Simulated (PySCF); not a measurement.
Molecule: `C(#C)[C@H]1CC[SiH2]1`, C₅H₈Si.

Geometry (Å), atoms numbered from 1 in this order:
```xyz
14

C     2.978   -0.410    0.594
C     1.890   -0.098    0.156
C     0.589    0.269   -0.342
C    -0.451   -0.859   -0.628
C    -1.777   -0.101   -0.367
Si   -0.776    1.064    0.742
H     3.941   -0.687    0.979
H     0.690    0.903   -1.242
H    -0.352   -1.319   -1.625
H    -0.318   -1.662    0.115
H    -2.604   -0.700    0.037
H    -2.130    0.418   -1.272
H    -0.982    2.543    0.677
H    -0.706    0.624    2.166
```

Spin–spin couplings on one PBE0-D3(BJ)/def2-SVP geometry, PySCF 2.14, gas phase, non-relativistic, equivalent pairs averaged (spin–dipole term only in couplings to heteroatoms); isotopes 13C, 1H, 29Si; functional B3LYP.

**Question.** How do the couplings (Hz) change with the basis set? Times are CPU seconds on 1 thread of an Arm Neoverse V2, shared host. Far from the basis limit: pcJ-0, def2-TZVP, cc-pVTZ.

**Answer.** 
```tsv
basis set	functions	1J(C1,H7)	1J(Si6,H14)	1J(Si6,H13)	1J(C1,C2)	1J(C5,H11)	1J(C4,H9)	1J(C3,H8)	core-s
pcJ-0	106	260.2	-215.1	-206.7	168.9	126.5	124.8	120.0	13
def2-TZVP	240	257.4	-171.7	-168.1	194.8	139.0	139.5	130.5	48
pcJ-1	246	271.8	-217.7	-213.3	198.3	147.7	147.5	137.7	49
cc-pVTZ	296	256.3	-156.5	-155.5	294.4	131.9	130.7	120.5	67
```

The Fermi-contact term samples the wavefunction at the nucleus, which is why sets with added tight s functions (names with J) are made for couplings.
